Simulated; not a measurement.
Input: A basis named .json is the Basis Set Exchange file of that set.

Input:
```yaml
crystal:
  periodic: [false, false, false]
  atoms:
    - {symbol: B, position_ang: [-0.43661856, -0.76965890, -1.10615477]}
    - {symbol: H, position_ang: [0.34896007, -1.70157442, -1.19043560]}
    - {symbol: P, position_ang: [0.13753784, 0.31066680, 0.28713562]}
    - {symbol: H, position_ang: [-0.92010685, 1.04893702, 0.86718458]}
    - {symbol: H, position_ang: [0.69117203, -0.15907006, 1.54699049]}
basis:
  gaussian:
    orbitals: cc-pV_T+d_Z.json
total_charge: -1
magnetization: {spin_polarized: false}
correlation: {method: ccsd_t, electrons: outside_noble_gas}
```

Question: What final total energy does it print?

Answer: -367.41145 Eh (CCSD(T)/cc-pV(T+d)Z). The basis has 111 functions.
